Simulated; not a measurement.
Coupled-cluster diagnostics for CoCl2(H2O)2 (CoCl₂O₂H₄).

Geometry of the doublet (B3LYP-D4/def2-SVP):

Cartesian coordinates in Å:
```
Co -0.187 -0.302 -0.542
Cl 1.023 -1.686 -1.774
Cl -2.170 -0.169 -1.518
O -1.159 0.540 1.039
H -2.036 0.499 0.584
H -0.973 1.484 1.163
O 1.616 0.197 0.267
H 2.113 -0.378 -0.365
H 1.773 -0.185 1.146
```

Correlated methods freeze 17 core orbitals; core or outer-core shells of Co are correlated, in sets that lack core-valence functions.

Geometry of the charge 0 quartet (B3LYP-D4/def2-SVP):

```xyz
9

Co   -0.2698   -0.5909   -0.2843
Cl   -0.3717   -2.2434    1.2123
Cl   -0.7883   -0.2975   -2.4351
O    -1.4191    1.1335    0.0661
H    -1.6434    1.2403   -0.8839
H    -1.0976    1.9902    0.3807
O     1.7469   -0.4149    0.2800
H     1.6842   -1.1499    0.9281
H     2.1588    0.3325    0.7361
```

(1) Estimate the CCSD(T) correlation energy, the shares of MP2 and (T), T1 and the reference's ⟨S²⟩ for: charge 0, quartet, own geometry in def2-SVP; and the rough time on 4 threads of AMD EPYC 9R45 on a shared host.

## Answers

(1) 
| state | basis | correlation (eV) | MP2 share (%) | (T) share (%) | T1 | ⟨S²⟩ (pure) | wall time |
| --- | --- | --- | --- | --- | --- | --- | --- |
| charge 0, quartet, own geometry | def2-SVP | -27.677 | 93.6 | 1.9 | 0.016 | 3.76 (3.75) | 21 s |
Customary marks for T1 are 0.02 (closed shells), 0.045 (open shells) and about 0.05 (3d metals). T1 stays under 0.02 throughout.
